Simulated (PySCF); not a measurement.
# Radial density of Db⁷⁴⁺ (dubnium, charge +74)

UHF, [Ar] 3d10 4s2 4p1, 2P determinant. Calculation: PySCF 2.14, in an uncontracted even-tempered set (17 s from 14 bohr⁻², ratio 2.5; 14 p from 18 bohr⁻², ratio 2.5; 7 d from 31 bohr⁻², ratio 2.5; 4 f from 81 bohr⁻², ratio 2.7; 4 g from 120 bohr⁻², ratio 2.7); scalar relativity by spin-free X2C-1e.

```csv
r (bohr),4πr²ρ (e/bohr),4πr²(ρα − ρβ)
0.0144,133.6,0.8935
0.0242,182.6,1.3414
0.0407,198.6,0.2982
0.0684,151.3,1.0806
0.115,171.8,1.2917
0.194,48.10,3.0979
0.326,8.397,3.2531
0.548,0.07465,0.0240
```

Densities and radii are taken from the X2C orbitals without a picture-change correction, which distorts them close to the nucleus.

Spin-orbit coupling, absent here, splits the open shell strongly.
